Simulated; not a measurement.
All-electron atom: Rf I in [Rn] 5f14 6d2 7s2.

Method: scalar-relativistic Kohn-Sham, LDA (Slater exchange, Perdew-Wang correlation), spin-unpolarised, spherical densities, point nucleus; hard spherical wall at 2.5 bohr; computed with a radial shooting solver on a logarithmic mesh with Libxc functionals.

Energy parts (hartree):
part                        energy
total                  -38498.5363
kinetic                 48599.1148
electron-nucleus      -100694.3415
Hartree                 14174.4291
exchange-correlation     -577.7387

Orbitals (lengths in bohr, moments of r in powers of bohr; <r^-3> diverges for s and p1/2):
orbital  occ.  eigenvalue (hartree)   <1/r>  <r^-3>       <r^4>
1s          2             -5812.269   158.2       -   9.752e-08
2s          2             -1140.989   37.26       -  0.00001250
2p          6             -895.3299   28.35   81760  0.00001339
3s          2             -297.8360   13.48       -   0.0004415
3p          6             -231.5809   11.04   20840   0.0005957
3d         10             -185.5562   10.07    2027   0.0004702
4s          2             -80.11022   5.902       -    0.008440
4p          6             -58.63713   4.959    5837     0.01280
4d         10             -41.11084   4.463   529.1     0.01562
4f         14             -23.83633   4.121   123.2     0.01518
5s          2             -17.96969   2.757       -      0.1317
5p          6             -10.99694   2.301    1563      0.2335
5d         10              -4.88692   1.934   119.6      0.4461
6s          2              -1.68226   1.159       -       2.867
6p          6              -0.04897  0.9380   265.3       5.096
5f         14               0.62462   1.390   15.79       1.771
6d          2               1.54130  0.8211   21.94       7.573
7s          2               2.43118  0.8887       -       9.866
6f          0               3.46739  0.9035   8.665       9.193
7p          0               3.89059  0.9345   356.5       9.859
7d          0               5.79694  0.9805   42.80       9.432

The highest occupied level is 7s at 66.156 eV. The pressure on the wall is 5710 GPa.

The run behind this took 0.2 s on one thread (processor not recorded).
